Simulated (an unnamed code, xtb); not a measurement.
One start, two levels: NbF5 (intended: SMILES [F][Nb]([F])([F])([F])[F]), every atom displaced at random, sigma 0.10 A.

```xyz
6

Nb     0.0413    -0.0877     0.1363
F      0.7770     0.5889    -1.5759
F      0.2753     1.0319     1.3704
F     -0.9452    -1.4773     0.0899
F      1.4551    -0.9903     0.1783
F     -1.6035     0.9343    -0.1989
```
Charge 0, spin multiplicity 1.

With GFN2-xTB in xtb the first stationary point (minimum) lies 17.0 kcal/mol below the start; the intended bonds are there; point group D3h.

### Question
What does PBE0/def2-TZVP with def2 ECPs, restricted as run in the unnamed code give from the same start?

### Answer
The same connectivity: the first stationary point (minimum) lies 47.8 kcal/mol below the start; the intended bonds are there; point group D3h.
Bond lengths (Å): Nb1–F2 1.831, Nb1–F3 1.831, Nb1–F4 1.831, Nb1–F5 1.864, Nb1–F6 1.864; angles (°): F2–Nb1–F3 120.0, F2–Nb1–F4 119.9, F2–Nb1–F5 90.0, F2–Nb1–F6 90.0, F3–Nb1–F4 120.0, F3–Nb1–F5 90.0, F3–Nb1–F6 90.0, F4–Nb1–F5 90.0, F4–Nb1–F6 90.0, F5–Nb1–F6 179.9.  Bonds are judged by distance (1.2 times the sum of covalent radii, 1.32 for bridging hydrogen, 1.5 where pieces are held stiffly; atoms across a flat four-ring of two O, N, S or halogen bridges, and doubly bridged s-block atoms, are not joined).
